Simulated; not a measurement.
Someone proposes this structure and relaxes it. CrH4, multiplicity 3.

```xyz
5

Cr     0.0065     0.0221     0.0049
H      1.7106    -0.0219     0.0547
H      0.0140     1.7230    -0.0196
H     -1.7225     0.0310    -0.0508
H     -0.0086    -1.7542     0.0108
```
Charge 0, spin multiplicity 3.

Problem. Does this structure survive relaxation with PBE/def2-TZVP, unrestricted, and what comes out?

Solution. After 15 energy evaluations the energy has fallen by 52.6 kcal/mol and it rearranges, and the centre is four-coordinate with largest angles of 167° and 166°, with a short H···H contact of 0.81 Å; an H2 unit (H2–H5 0.81 Å) sits side-on at Cr1. Against the intended bonding: Newly counted as bonds: H2–H5 (2.44 → 0.81 Å). The end point (C1): minimum.

Final geometry:
Bond lengths (Å): Cr1–H2 1.927, Cr1–H3 1.642, Cr1–H4 1.615, Cr1–H5 1.863, H2–H5 0.808; angles (°): H2–Cr1–H3 166.7, H2–Cr1–H4 86.0, H2–Cr1–H5 24.6, H3–Cr1–H4 104.7, H3–Cr1–H5 165.8, H4–Cr1–H5 61.7, Cr1–H2–H5 73.3, Cr1–H5–H2 82.2.

Only multiplicities 1 and 3 were compared, and the singlet does not end lower. The quintet, the high-spin state expected for the d⁴ Cr(II) centre of CrH2(H2), was not included and may well lie lower, so this triplet is not established as the ground state. <S²> is 2.96 against 2.00 for a pure state, so the energy is that of a mixture of spin states. Bonds are judged by distance (1.2 times the sum of covalent radii, 1.32 for bridging hydrogen, 1.5 where pieces are held stiffly; atoms across a flat four-ring of two O, N, S or halogen bridges, and doubly bridged s-block atoms, are not joined).
